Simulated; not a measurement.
Program: an electronic-structure code.

Input:

```yaml
crystal:
  periodic: [false, false, false]
  atoms:
    - { symbol: C, position_ang: [-0.139071, -1.324995, 0.720311] }
    - { symbol: C, position_ang: [0.307949, 0.186301, 0.540382] }
    - { symbol: F, position_ang: [1.674056, 0.249662, 0.580841] }
    - { symbol: Cl, position_ang: [-0.531908, 1.126658, 1.985293] }
    - { symbol: C, position_ang: [-0.244722, 0.737332, -0.787967] }
    - { symbol: "N", position_ang: [-1.332839, 0.087612, -1.212339] }
    - { symbol: S, position_ang: [0.881624, 1.894458, -1.557016] }
    - { symbol: H, position_ang: [0.182314, -1.901503, -0.121945] }
    - { symbol: H, position_ang: [-1.223794, -1.251628, 0.709859] }
    - { symbol: H, position_ang: [0.15004, -1.841468, 1.657429] }
    - { symbol: H, position_ang: [-1.524435, 0.522072, -2.222037] }
    - { symbol: H, position_ang: [1.935615, 1.490741, -0.73229] }
basis:
  gaussian: { orbitals: STO-3G }
hamiltonian:
  xc: r2scan
md:
  timestep: 0.25
  n_steps: 25
  ensemble: nve
  temperature: 500.0
  initial_velocities: maxwell_boltzmann
  seed: 734952
  temperature_schedule: [{ n_steps: 10, end_temperature: 100.0 }]
```

Launched with:

```bash
$ dft run input.yaml --threads 1 --pin off --max-ram 2048MiB --backend cpu --events-out ev --progress --plain --runs-dir out
```

Question: Does this input run?

Answer: The input was rejected before any iteration.

```
Error: invalid value for `md.temperature_schedule`: only applies to ensemble: nvt_langevin, nvt_nose_hoover or npt_langevin, whose set-point it moves — drop it or switch ensemble
```

The r2SCAN/STO-3G dynamics run behind this (12 atoms in its input) lasted 0.03 s of wall time on one thread of Arm Neoverse V1. The host was shared with other jobs. The program was a development build.
